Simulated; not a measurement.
Reactions of `OB(O[SiH3])O[SiH3]`.

Gas-phase electronic energies from the program, PBE0-D4/def2-TZVP geometries. CBS: MP2 limit from def2 TZ/QZ plus the TZ coupled-cluster correction, frozen cores. This one scheme is used for every species. Functionals use def2-TZVPP. For Ge outer-core shells are correlated without core-valence functions, which leaves a few kJ/mol of doubt a bond. Scalar relativity is left out up to krypton. One conformer a species, not always the lowest.

```csv
reaction,CCSD(T)/CBS(def2) (kcal/mol)
`OB(O[SiH3])O[SiH3]` + silanol → `[SiH3]OB(O[SiH3])O[SiH3]` + H₂O,-5.1
`OB(O[SiH3])O[SiH3]` + H₂ → `[SiH3]OBO[SiH3]` + H₂O,21.8
`OB(O[SiH3])O[SiH3]` + H₂O → `OB(O)O[SiH3]` + silanol,?
`OB(O[SiH3])O[SiH3]` + HCl → `OB(Cl)O[SiH3]` + silanol,8.0
`OB(O[SiH3])O[SiH3]` + `[F][AlH][GeH3]` → `O[B](O[SiH3])[AlH][F]` + `[SiH3][O][GeH3]`,35.7
`OB(O[SiH3])O[SiH3]` + H₂S → `[SiH3]OB(S)O[SiH3]` + H₂O,?
`OB(O[SiH3])O[SiH3]` → `OB(O)O[SiH3]` + `[SiH2]`,74.6
`OB(O[SiH3])O[SiH3]` + NH₃ → `NB(O[SiH3])O[SiH3]` + H₂O,4.9
`OB(O[SiH3])O[SiH3]` + SiH₄ → `OB([SiH3])O[SiH3]` + silanol,?
`OB(O[SiH3])O[SiH3]` + `N#COCF` → `N#COC(F)[SiH3]` + `OB(O)O[SiH3]`,25.1
```

Question: Fill in the missing values. (Best estimate.)

Answer: Computed: `OB(O[SiH3])O[SiH3]` + H₂O → `OB(O)O[SiH3]` + silanol: -1.3 kcal/mol; `OB(O[SiH3])O[SiH3]` + H₂S → `[SiH3]OB(S)O[SiH3]` + H₂O: +14.1 kcal/mol; `OB(O[SiH3])O[SiH3]` + SiH₄ → `OB([SiH3])O[SiH3]` + silanol: +33.3 kcal/mol.

Largest T1 diagnostic: 0.014, for `[SiH2]`.

Wall-clock times of runs on species here (2 to 16 atoms): PBE0-D4/def2-TZVPP single point (21 runs), 0.05 to 4.2 s each on 2 to 4 threads, plus one NVIDIA H100 GPU for 4 of the runs; PBE0-D4/def2-TZVP vibrational analysis (15 runs), 0.15 s to 2.7 min each on 2 to 4 threads, plus one NVIDIA H100 GPU for one of the runs. They ran on various AMD EPYC, Arm Neoverse and Intel Xeon processors (where recorded). Some hosts and some GPUs were shared, so the times are rough. The program was a development build.
